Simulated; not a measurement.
`FC(F)(F)C[O][GaH2]` + NH₃ → `[NH2][GaH2]` + `OCC(F)(F)F` at 400 K and 1 bar (ligand exchange at a Ga–O bond).

Program: an electronic-structure code. Geometries: PBE0-D4/def2-TZVP. ΔE: electronic, gas phase. CCSD(T)/CBS adds triple-zeta CCSD(T) − MP2 to the extrapolated MP2 energy (def2 sets, frozen cores). This one scheme is used for every species. For Ga outer-core shells are correlated without core-valence functions, which leaves a few kJ/mol of doubt a bond. Scalar relativity is left out up to krypton. One conformer a species, not always the lowest.

```csv
species,CCSD(T)/CBS energy (Eh),H − E (kJ/mol),S (J/(mol·K))
`FC(F)(F)C[O][GaH2]`,-2377.01253,198.1,423.6
NH₃,-56.50880,104.2,203.1
`[NH2][GaH2]`,-1981.05479,122.4,284.4
`OCC(F)(F)F`,-452.45922,180.2,349.6
```

H − E and S are ideal-gas, rigid-rotor, harmonic terms from PBE0-D4/def2-TZVP, for one conformer and one mirror image of each species. 1 Eh = 2625.50 kJ/mol, R = 8.31446 J/(mol·K).

By hand: ΔE, ΔH, ΔS and ΔG.

ΔE = (-1981.05479) + (-452.45922) − (-2377.01253) − (-56.50880) = 0.00732 Eh = 19.2 kJ/mol. Δ(H − E) = 122.4 + 180.2 − 198.1 − 104.2 = 0.3, so ΔH = 19.5 kJ/mol. ΔS = 284.4 + 349.6 − 423.6 − 203.1 = 7.3 J/(mol·K). ΔG = 19.5 − 400 × (7.3)/1000 = 16.6 kJ/mol.

By hand: the equilibrium constant, and the temperature at which ΔG would vanish if ΔH and ΔS stayed fixed.

log₁₀ K = −ΔG/(RT ln 10) = -2.2. ΔG = 0 at ΔH/ΔS = 2671 K, far beyond where these terms or the molecules hold.

The number of gas molecules stays the same, so ΔS is small and ΔH decides. A doubt of 5 kJ/mol in ΔE shifts log₁₀ K by 0.7 here. Other conformers and mirror images would add mixing entropy, several J/(mol·K) or more a flexible species. Modes under 60 cm⁻¹, often nearly free rotors, make the harmonic entropy too high. These are equilibria of isolated gas molecules and say nothing of rates. Largest T1 diagnostic: 0.014 (customary marks: 0.02 for closed shells, 0.045 for open ones).

Wall-clock times of runs on species here (4 to 11 atoms): PBE0-D4/def2-TZVP relaxation (4 runs), 2.3 s to 2 min each; PBE0-D4/def2-TZVP vibrational analysis (4 runs), 7.5 s to 4.6 min each. They ran on 2 to 4 threads of various AMD EPYC and Arm Neoverse processors. The hosts were shared, and the program was a development build.
